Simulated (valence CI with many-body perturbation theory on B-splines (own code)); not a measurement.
Missing levels of Ac LXXXIII

Computed by relativistic CI+MBPT: five valence electrons over a frozen Dirac-Fock core [He], radial functions for each j: 11 s, 11 p, 10 d, 8 f, 5 g, 2 h, with the one-electron correlation potential Σ1, the two-electron term Σ2, the three-electron term Σ3, Breit, model QED; selected CI, second order for the rest, scaled by the run's own slope (own B-spline code, finite nucleus).

No measured spectrum was set against this ion. As an estimate, large intervals hold to a few tenths of a per cent, small ones and those within an open d or f shell to about a per cent. Among the levels kept, up to 8600 cm⁻¹ of a level comes from second order outside the variational space, and about a tenth of that is noise between levels of different J, which matters for small intervals.

```tsv
Level	E (eV)
(2s^2 2p1/2^2 2p3/2) J=3/2	0
(2s^2 2p1/2 2p3/2^2) J=3/2	3348
(2s^2 2p1/2 2p3/2^2) J=5/2	3370
(2s^2 2p1/2 2p3/2^2) J=1/2	3443
(2s 2p1/2^2 2p3/2^2) J=5/2	?
(2s 2p1/2^2 2p3/2^2) J=1/2	3959
(2s 2p1/2^2 2p3/2^2) J=3/2	3960
(2s^2 2p3/2^3) J=3/2	?
(2s 2p1/2 2p3/2^3) J=3/2 [a]	7208
(2s 2p1/2 2p3/2^3) J=5/2	7251
(2s 2p1/2 2p3/2^3) J=1/2	?
(2s 2p1/2 2p3/2^3) J=3/2 [b]	?
(2p1/2^2 2p3/2^3) J=3/2	?
(2s 2p3/2^4) J=1/2	10723
(2p1/2 2p3/2^4) J=1/2	?
(2s^2 2p1/2^2 3s) J=1/2	12673
(2s^2 2p1/2^2 3p1/2) J=1/2	12816
(2s^2 2p1/2^2 3p3/2) J=3/2	13820
(2s^2 2p1/2^2 3d3/2) J=3/2	13932
(2s^2 2p1/2^2 3d5/2) J=5/2	14182
```

Levels are named by their leading jj configuration (3d3/2^4 stands for four electrons in 3d with j = 3/2), which in mixed levels can hold well under half, so a name can repeat and another be missing. Letters in brackets count levels of one name in rising energy.

Q: The levels stand in rising order. What does the calculation give for the missing energies?

A: (2s 2p1/2^2 2p3/2^2) J=5/2 3820; (2s^2 2p3/2^3) J=3/2 6804; (2s 2p1/2 2p3/2^3) J=1/2 7345; (2s 2p1/2 2p3/2^3) J=3/2 [b] 7349; (2p1/2^2 2p3/2^3) J=3/2 7870; (2p1/2 2p3/2^4) J=1/2 11259.

The run behind this took 2.4 min (wall time) on one thread of Arm Neoverse V1. The host was shared with other jobs.
